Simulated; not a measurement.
Consider the germylene formation by 1,1-elimination: `[NH2][GeH2][CH]=[Se]` → `C=[Se]` + `[NH2][GeH]`.

Isolated molecules relaxed with PBE0-D4/def2-TZVP; ΔE leaves out vibrations. CCSD(T)/CBS is the MP2 limit (def2-TZVPP, def2-QZVPP) plus CCSD(T) − MP2 in def2-TZVPP, frozen cores. DFT in def2-TZVPP. For Ge, Se outer-core shells are correlated without core-valence functions, which leaves a few kJ/mol of doubt a bond. Scalar relativity is left out up to krypton. Each species was taken in one conformer, which may not be the lowest.

`[NH2][GeH2][CH]=[Se]`:

```xyz
9

N    -0.152    1.638   -0.316
Ge    0.144    0.180    0.749
C     0.036   -1.527   -0.224
Se   -0.306   -1.646   -1.938
H     0.521    1.717   -1.067
H    -1.072    1.636   -0.736
H    -0.925    0.162    1.855
H     1.556    0.294    1.347
H     0.197   -2.454    0.330
```

`C=[Se]`:

Z-matrix (Å, degrees):
```
C
Se 1 1.741
H 1 1.087 2 121.8
H 1 1.087 2 121.8 3 -180.0
```

`[NH2][GeH]`:

Cartesian coordinates in Å:
```
N -0.239 0.528 0.171
Ge 0.663 -0.439 -1.073
H -0.454 1.503 0.033
H -0.578 0.180 1.053
H 0.608 -1.771 -0.184
```

```tsv
level	ΔE (kcal/mol)
PBE0	18.5
HF/CBS(def2)	14.2
```

(1) What does CCSD(T)/CBS give? (Estimate.)

Largest T1 diagnostic among the species: 0.015.

Answers

(1) The program gave: +19.3 kcal/mol. The listed levels differ from it by -0.8, -5.1 kcal/mol.

From BLYP to BHLYP (50 % exact exchange), in def2-TZVPP and without D4, ΔE moves by +8.6 kcal/mol. At CCSD(T), def2-SVP lies −2.2 kcal/mol from the extrapolated value and def2-TZVPP +2.0 kcal/mol. In def2-TZVPP, CCSD(T) changes the Hartree–Fock value by +6.4 kcal/mol (the triples alone add +0.9 kcal/mol) and MP2 changes it by +10.0 kcal/mol.

CCSD(T)/CBS has its own doubt, a few kJ/mol and more with outer-core shells, so smaller differences from it don't rank the levels.

Wall-clock times of runs on species here (4 to 9 atoms): CCSD(T)/def2-SVP single point (3 runs), 0.55 to 3.7 s each on 2 to 4 threads; PBE0-D4/def2-TZVP relaxation (3 runs), 2.4 to 23 s each on 2 to 4 threads; MP2/def2-QZVPP single point, 9.5 s on 4 threads; CCSD(T)/def2-QZVPP single point (2 runs), 33 to 65 s each on 2 to 4 threads. They ran on AMD EPYC 9R45 or Arm Neoverse V1 (where recorded). Some hosts were shared with other jobs. The program was a development build.
